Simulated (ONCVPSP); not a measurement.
# PBE ONCV dataset for iridium (Ir), fully relativistic all-electron reference.

ONCVPSP 4.0.1 was run on this input:

```
# ATOM AND REFERENCE CONFIGURATION
# atsym  z   nc   nv     iexc    psfile
  Ir 77.00   10    4        4      upf
#
#   n    l    f
    1    0    2.00
    2    0    2.00
    2    1    6.00
    3    0    2.00
    3    1    6.00
    3    2   10.00
    4    0    2.00
    4    1    6.00
    4    2   10.00
    4    3   14.00
    5    0    2.00
    5    1    6.00
    5    2    7.00
    6    0    1.50
#
# PSEUDOPOTENTIAL AND OPTIMIZATION
# lmax
    2
#
#   l,   rc,      ep,       ncon, nbas, qcut
    0    1.85    0.00    3    6    5.70
    1    1.85    0.00    5   10    7.00
    2    2.30    0.00    4    9    5.70
#
# LOCAL POTENTIAL
# lloc, lpopt,  rc(5),   dvloc0
    1    5    1.85    0.00
#
# VANDERBILT-KLEINMAN-BYLANDER PROJECTORs
# l, nproj, debl
    0    2    2.30
    1    0    3.40
    2    1    1.50
#
# MODEL CORE CHARGE
# icmod, fcfact, rcfact
    2    0.75    0.70
#
# LOG DERIVATIVE ANALYSIS
# epsh1, epsh2, depsh
   -5.00    5.00    0.04
#
# OUTPUT GRID
# rlmax, drl
    6.00    0.01
#
# TEST CONFIGURATIONS
# ncnf
    4
# nvcnf
#   n    l    f
    4
    5    0    2.00
    5    1    6.00
    5    2    7.00
    6    0    2.00
#
    4
    5    0    2.00
    5    1    6.00
    5    2    7.00
    6    0    1.00
#
    4
    5    0    2.00
    5    1    6.00
    5    2    7.00
    6    0    0.00
#
    5
    5    0    2.00
    5    1    6.00
    5    2    7.00
    6    0    0.00
    6    1    2.00
#
```

Command:

```bash
oncvpspr.x < Ir.dat > Ir.out
```

Resulting log (shortened: citation, most of the input echo, consistency checks and plot data are left out):

```
[... start of the log left out ...]

 for l=   2

    Fraction of norm inside rc  0.812453
    Optimizing pswf for qcut=   5.70 a_B^-1,  ecut=  16.24 Ha
    Residual kinetic energy error=  4.24D-05 Ha

    Energy error per electron        Cutoff
         Ha          eV             Ha
         0.01000     0.27211       10.85
         0.00100     0.02721       13.29
         0.00010     0.00272       15.65
         0.00001     0.00027       38.23

Calculating optimized projector #   1

 for l=   2

    Fraction of norm inside rc  0.839987
    Optimizing pswf for qcut=   5.70 a_B^-1,  ecut=  16.24 Ha
    Residual kinetic energy error=  5.58D-05 Ha

    Energy error per electron        Cutoff
         Ha          eV             Ha
         0.01000     0.27211       11.12
         0.00100     0.02721       13.51
         0.00010     0.00272       16.14
         0.00001     0.00027       43.72

Construct Vanderbilt / Kleinmman-Bylander projectors

B matrix Hermiticity error, ll=  0  kap= -1
   1   2    5.6887D-04

  Orthonormal projector coefficients  3.0237E+00  4.2386E-01
oncvpsp_r: lschvkbb convergence ERROR, n= 2  l= 1
```

The run stopped because the bound-state solver with the separable projectors failed.

The run took about 0.86 s on one core of a shared server CPU.
